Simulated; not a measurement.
U3+, 89 electrons, occupied as [Rn] 5f3 (the NIST ground configuration). Method: scalar-relativistic Kohn-Sham, LDA (Slater exchange, Perdew-Wang correlation), spin-polarised, spherical densities, finite nucleus; open shells are filled with parallel spins first (spin-orbit coupling, left out, can overturn this in heavy ions); Fermi nuclear charge, rms radius 5.8571 fm; computed with a radial shooting solver on a logarithmic mesh with Libxc functionals.

Local quantities along the radius. ELF = 1/(1 + alpha^2) is the electron localisation function; alpha = (tau - tau_W)/tau_unif compares the Pauli kinetic energy density with that of the uniform gas (summed over spins). tau is taken from the large components.

r (bohr)     ELF    alpha
0.0009804  1.000  0.02092
0.001141   1.000  0.02243
0.001318   0.999  0.02416
0.001522   0.999  0.02628
0.001772   0.999  0.02907
0.002047   0.999  0.03239
0.002364   0.999  0.03659
0.002752   0.998  0.04233
0.003178   0.998  0.04949
0.0037     0.996  0.05965
0.004273   0.995  0.07285
0.004934   0.992  0.09120
0.005745   0.986   0.1191
0.006634   0.976   0.1580
0.007662   0.955   0.2160
0.00892    0.912   0.3097
0.0103     0.835   0.4452
0.0119     0.707   0.6431
0.01385    0.540   0.9228
0.01599    0.407    1.207
0.01847    0.341    1.391
0.0215     0.353    1.355
0.02483    0.437    1.136
0.02868    0.563   0.8804
0.03339    0.682   0.6835
0.03856    0.739   0.5946
0.04453    0.732   0.6044
0.05184    0.646   0.7406
0.05987    0.497    1.006
0.0697     0.369    1.309
0.0805     0.365    1.318
0.09297    0.483    1.035
0.1082     0.639   0.7524
0.125      0.705   0.6464
0.1444     0.655   0.7265
0.168      0.463    1.077
0.1941     0.312    1.484
0.2241     0.364    1.323
0.2609     0.574   0.8608
0.3013     0.703   0.6506
0.348      0.701   0.6532
0.4051     0.563   0.8815
0.4679     0.368    1.312
0.5404     0.320    1.457
0.6291     0.488    1.024
0.7265     0.635   0.7576
0.839      0.621   0.7813
0.9768     0.489    1.023
1.128      0.387    1.258
1.313      0.415    1.188
1.517      0.536   0.9297
1.752      0.629   0.7682
2.039      0.621   0.7814
2.355      0.501   0.9977
2.72       0.291    1.561
3.166      0.095    3.091
3.656      0.019    7.215
4.223      0.002    20.37
4.916      0.000    72.75
5.677      0.000    274.2

On this mesh the ELF has minima near r = 0.018, 0.080, 0.19, 0.54, 1.1 bohr, which separate the shells, and maxima near 0.039 (0.74), 0.12 (0.71), 0.30 (0.70), 0.73 (0.64), 1.8 (0.63).

Cost: the calculation behind this needed 0.3 s of wall time on one thread (processor not recorded).
